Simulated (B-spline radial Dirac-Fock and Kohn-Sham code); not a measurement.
**X-ray form factors of einsteinium in several charge states**

Method: configuration-average Dirac-Fock orbitals. Computed with a radial finite-basis atomic code.

Configurations: Es [Rn] 5f11 7s2; Es⁺ [Rn] 5f11 7s1; Es²⁺ [Rn] 5f11. The first column is f₀ of Es, the others are differences from it.

| s (Å⁻¹) | Es | Δ Es⁺ | Δ Es²⁺ |
| --- | --- | --- | --- |
| 0 | 99.000 | -1.000 | -2.000 |
| 0.05 | 97.408 | -0.629 | -1.365 |
| 0.1 | 93.716 | -0.114 | -0.366 |
| 0.15 | 89.278 | +0.064 | +0.104 |
| 0.2 | 84.547 | +0.059 | +0.155 |
| 0.25 | 79.730 | +0.024 | +0.081 |
| 0.3 | 75.042 | +0.002 | +0.014 |
| 0.35 | 70.648 | -0.008 | -0.019 |
| 0.4 | 66.627 | -0.009 | -0.026 |
| 0.45 | 62.990 | -0.007 | -0.020 |
| 0.5 | 59.710 | -0.003 | -0.010 |
| 0.6 | 54.049 | +0.002 | +0.005 |
| 0.7 | 49.325 | +0.002 | +0.007 |
| 0.8 | 45.307 | +0.001 | +0.003 |
| 0.9 | 41.843 | 0.000 | -0.001 |
| 1 | 38.816 | -0.001 | -0.004 |
| 1.1 | 36.132 | -0.001 | -0.004 |
| 1.2 | 33.714 | -0.001 | -0.002 |
| 1.4 | 29.455 | 0.000 | +0.001 |
| 1.6 | 25.779 | +0.001 | +0.002 |
